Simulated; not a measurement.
`C[NH][GaH][CH2]F` + `NC[SiH3]` → `FCNC[SiH3]` + `C[NH][GaH2]`  (substitution at a C–Ga bond)

Computed with an electronic-structure code on PBE0-D4/def2-TZVP structures; ΔE is electronic, products minus reactants. CCSD(T)/CBS is the MP2 limit (def2-TZVPP, def2-QZVPP) plus CCSD(T) − MP2 in def2-TZVPP, frozen cores. Functionals use def2-TZVPP. B3LYP here is the variant with VWN-RPA as its local correlation; programs differ in this. For Ga outer-core shells are correlated without core-valence functions, which leaves a few kJ/mol of doubt a bond. Scalar relativity is left out up to krypton. Each species was taken in one conformer, which may not be the lowest.

```csv
level,ΔE (kJ/mol),difference from CCSD(T)/CBS
B97M-V,-21.9,-13.4
PBE0-D4,-15.1,-6.6
B3LYP-D4,-13.3,-4.8
r2SCANh-D4,-16.9,-8.4
r2SCAN0-D4,-17.3,-8.8
PBE-QIDH,-16.0,-7.5
PBE,-13.9,-5.4
BLYP,-11.2,-2.7
LC-ωPBE,-15.8,-7.3
HF/def2-SVP,-32.5,-24.0
CCSD/def2-SVP,-27.5,-19.0
CCSD(T)/def2-SVP,-28.3,-19.8
HF/def2-TZVPP,-22.2,-13.7
HF/def2-QZVPP,-22.5,-14.0
SCS-MP2/def2-QZVPP,-11.1,-2.6
MP2/CBS(def2),-8.1,0.4
CCSD(T)/CBS,-8.5,0
```

Largest T1 diagnostic among the species: 0.015.

In def2-TZVPP, CCSD(T) changes the Hartree–Fock value by +9.3 kJ/mol (the triples alone add −0.2 kJ/mol) and MP2 changes it by +9.8 kJ/mol. Leaving LDA and LC-ωPBE aside and taking each functional with its dispersion term where it has one, the values, not all of them listed here, spread over 10.0 kJ/mol, from B97M-V to BLYP-D4. LDA lies −12.3 kJ/mol from PBE without D4. At CCSD(T), def2-SVP lies −19.8 kJ/mol from the extrapolated value and def2-TZVPP −4.3 kJ/mol.

CCSD(T)/CBS has its own doubt, a few kJ/mol and more with outer-core shells, so smaller differences from it don't rank the levels.

Wall times of runs on species here (9 to 13 atoms): PBE0-D4/def2-TZVPP single point (4 runs), 1.9 to 3.3 s each; r2SCAN0-D4/def2-TZVPP single point (4 runs), 3.2 to 10 s each; B97M-V/def2-TZVPP single point (4 runs), 6.5 to 17 s each; PBE0-D4/def2-TZVP vibrational analysis (4 runs), 68 s to 6.8 min each. They ran on 2 to 4 threads of Arm Neoverse V1 or Arm Neoverse V2 (where recorded). Some hosts were shared with other jobs. The program was a development build.
